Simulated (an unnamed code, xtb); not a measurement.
# C5H10Si: which of two isomers lies lower

We compare X, `C/C=C/C=C/[SiH3]`, a singlet, with Y, `C=C(C)/C=C/[SiH3]`, a singlet. Both are isolated molecules in the gas phase, relaxed with B3LYP-D3(BJ)/def2-SVP; the shapes shown needn't be the lowest conformers.

X (Å):

```tsv
atom	x (Å)	y (Å)	z (Å)
C	-2.8460	-0.9217	-0.3700
C	-1.8186	-0.0067	0.2152
C	-0.4869	-0.1235	0.0546
C	0.4839	0.7875	0.6404
C	1.8244	0.6933	0.4963
Si	3.0399	1.8817	1.2633
H	-3.5467	-0.3691	-1.0208
H	-3.4615	-1.3864	0.4207
H	-2.3863	-1.7257	-0.9645
H	-2.1948	0.8257	0.8247
H	-0.0887	-0.9480	-0.5503
H	0.0635	1.6054	1.2412
H	2.2102	-0.1373	-0.1113
H	2.2906	2.9188	2.0324
H	3.8724	2.5569	0.2211
H	3.9807	1.1774	2.1874
```

Y (Å):

```tsv
atom	x (Å)	y (Å)	z (Å)
C	-1.4081	-1.3974	-0.4843
C	-0.3054	-0.6933	-0.1619
C	1.0791	-1.1922	-0.4816
C	-0.4502	0.5990	0.5211
C	0.5519	1.4170	0.9074
Si	0.2777	3.0478	1.7733
H	-1.3443	-2.3629	-0.9927
H	-2.4080	-1.0236	-0.2464
H	1.6820	-1.3022	0.4352
H	1.0454	-2.1659	-0.9897
H	1.6156	-0.4819	-1.1325
H	-1.4874	0.8969	0.7208
H	1.5844	1.1081	0.7021
H	0.9397	3.0646	3.1134
H	-1.1873	3.2700	1.9507
H	0.8511	4.1803	0.9841
```

Quicker runs give these differences E(Y) − E(X): GFN2-xTB +5.29 kJ/mol; HF/STO-3G +6.96 kJ/mol (at GFN2-xTB geometries); r2SCAN-D4/def2-SVP +3.09 kJ/mol (at GFN2-xTB geometries).

**Question.** Estimate E(Y) − E(X) at the level CCSD(T)/def2-SVP + ΔMP2/def2-TZVPP.

**Answer.** Too close to call at this level: CCSD(T)/def2-SVP + ΔMP2/def2-TZVPP gives E(Y) − E(X) = −2.29 kJ/mol.

How the difference moves with the method:

```tsv
level	geometry	E(Y) − E(X) (kJ/mol)	departure from the last row (kJ/mol)	job, with rough time for the two
GFN2-xTB	GFN2-xTB	+5.29	+7.58	optimisation
HF/STO-3G	GFN2-xTB	+6.96	+9.26	single point, 0.38 s
r2SCAN-D4/def2-SVP	GFN2-xTB	+3.09	+5.38	single point, 2.7 s
B3LYP-D3(BJ)/def2-SVP	B3LYP-D3(BJ)/def2-SVP	+2.62	+4.91	optimisation, 33 s
HF/def2-SVP	B3LYP-D3(BJ)/def2-SVP	+5.63	+7.93	part of the CCSD(T) run
MP2/def2-SVP	B3LYP-D3(BJ)/def2-SVP	−0.02	+2.27	part of the CCSD(T) run
CCSD(T)/def2-SVP	B3LYP-D3(BJ)/def2-SVP	+0.16	+2.46	single point
CCSD(T)/def2-SVP + ΔMP2/def2-TZVPP	B3LYP-D3(BJ)/def2-SVP	−2.29		single point, 39 s
```

As drawn, both hold the same kinds of bond in the same numbers.

The largest departure from CCSD(T)/def2-SVP + ΔMP2/def2-TZVPP is that of HF/STO-3G, 9.26 kJ/mol. The last row adds to CCSD(T) the change of the MP2 difference between the two basis sets, here −2.46 kJ/mol.

With thermal terms from frequencies at re-optimised GFN2-xTB minima (ideal gas, soft modes damped towards free rotors, one conformer each, 298.15 K, 1 atm): the zero-point term adds +0.50 kJ/mol; ΔH is −2.37 and ΔG −0.96 kJ/mol.

The correlated steps freeze 10 core orbitals. Codes used: unnamed code, xtb 6.7.1; the last row on 2 threads of Intel(R) Xeon(R) 6975P-C (Granite Rapids) on a shared host.
